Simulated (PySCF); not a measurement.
C6H13O, doublet, at a GFN2-xTB geometry. Base run: PBE0/STO-3G (PySCF).

The PySCF input:
```python
from pyscf import gto, scf, dft

mol = gto.M(
    atom='''
C     2.205827    0.829581   -0.254885
C     1.237461   -0.184153    0.237023
O     1.632169   -1.062455    1.231236
C     0.037980   -0.589070   -0.537325
C    -1.136479    0.406581   -0.406321
C    -2.286121   -0.013603   -1.316502
C    -1.599509    0.489643    1.043942
H     1.694884    1.551946   -0.885826
H     3.013704    0.379419   -0.850381
H     2.675008    1.365831    0.574022
H     2.452402   -0.747596    1.625032
H    -0.287349   -1.565027   -0.174054
H     0.285755   -0.678426   -1.602759
H    -0.784375    1.395839   -0.719147
H    -3.113399    0.688183   -1.234778
H    -2.646538   -1.001813   -1.038574
H    -1.965211   -0.045003   -2.355648
H    -0.768362    0.767057    1.687690
H    -2.389050    1.229800    1.154813
H    -1.979776   -0.474435    1.374128
''',
    basis='sto-3g',
    charge=0,
    spin=1,
    verbose=4,
)

mf = dft.UKS(mol)
mf.xc = 'pbe0'
mf.kernel()
mo_i, mo_e, stable_i, stable_e = mf.stability(internal=True, external=False, return_status=True, nroots=6, tol=1e-6)
print('internally stable:', stable_i, ' externally stable:', stable_e)
if not stable_i:
    umf = mf.copy()
    umf.scf_summary = {}
    umf.kernel(umf.make_rdm1(mo_i, mf.mo_occ))
```

The bond that is stretched is that between atoms 8 and 1. A test that says stable can miss a lower solution.

The base run was repeated with changes; each row names its change, and settings that it needs were set with it.

| change | ΔE vs base (mEh) | <S^2> | E after following the instability (Eh) | <S^2> there | stability test says |
|---|---|---|---|---|---|
| base | 0.000 | 0.753 | - | - | internally stable (external not tested) |
| bond × 1.25 | 34.296 | 0.753 | - | - | internally stable (external not tested) |
| bond × 1.5 | 98.840 | 0.754 | - | - | internally stable (external not tested) |
| bond × 1.8 | 169.3 | 0.989 | - | - | internally stable (external not tested) |
| bond × 2.2 | 227.0 | 0.783 | -307.21926 | 1.44 | internal instability |
| bond × 3.0 | 230.1 | 0.750 | -307.22454 | 1.51 | internal instability |

On stretching, the SCF can end on different states; <S^2> shows the spin contamination of each.
